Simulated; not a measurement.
Ra II, configuration [Rn] 7s1 (the NIST ground configuration). Method: Dirac Kohn-Sham, Slater X-alpha with alpha = 0.826, spin-unpolarised, spherical densities, point nucleus; computed with a radial shooting solver on a logarithmic mesh with Libxc functionals.

Normalised radial functions P(r) = r R(r) (large component), r in bohr:

| r | 5p3/2 | 5d3/2 |
|---|---|---|
| 0.001743 | 0.0068 | 0.0002 |
| 0.0024 | 0.0121 | 0.0004 |
| 0.003279 | 0.0210 | 0.0007 |
| 0.004515 | 0.0365 | 0.0016 |
| 0.006218 | 0.0618 | 0.0034 |
| 0.008563 | 0.1017 | 0.0072 |
| 0.01179 | 0.1601 | 0.0154 |
| 0.01624 | 0.2368 | 0.0324 |
| 0.02236 | 0.3191 | 0.0656 |
| 0.0308 | 0.3704 | 0.1258 |
| 0.04241 | 0.3259 | 0.2218 |
| 0.05841 | 0.1200 | 0.3445 |
| 0.08044 | -0.2268 | 0.4387 |
| 0.1099 | -0.4976 | 0.3934 |
| 0.1513 | -0.3690 | 0.0984 |
| 0.2084 | 0.2407 | -0.3724 |
| 0.287 | 0.7360 | -0.6398 |
| 0.3952 | 0.3585 | -0.3078 |
| 0.5443 | -0.6810 | 0.4945 |
| 0.7496 | -1.2995 | 1.1105 |
| 1.032 | -1.0118 | 1.0772 |
| 1.422 | -0.4180 | 0.6190 |
| 1.958 | -0.0901 | 0.2160 |
| 2.674 | -0.0095 | 0.0447 |
| 3.683 | -0.0004 | 0.0044 |
| 5.072 | 0.0000 | 0.0002 |
| 6.985 | 0.0000 | 0.0000 |
| 9.619 | 0.0000 | 0.0000 |
| 13.25 | 0.0000 | 0.0000 |

5p3/2: eigenvalue -158.87 eV, 3 radial nodes at r = 0.0659, 0.187, 0.445 bohr, <r> = 0.844 bohr, 90 % of the charge inside 1.20 bohr. 5d3/2: eigenvalue -81.272 eV, 2 radial nodes at r = 0.162, 0.451 bohr, <r> = 0.969 bohr, 90 % of the charge inside 1.42 bohr.

Cost: the calculation behind this took 0.32 s of wall time on one thread (processor not recorded).
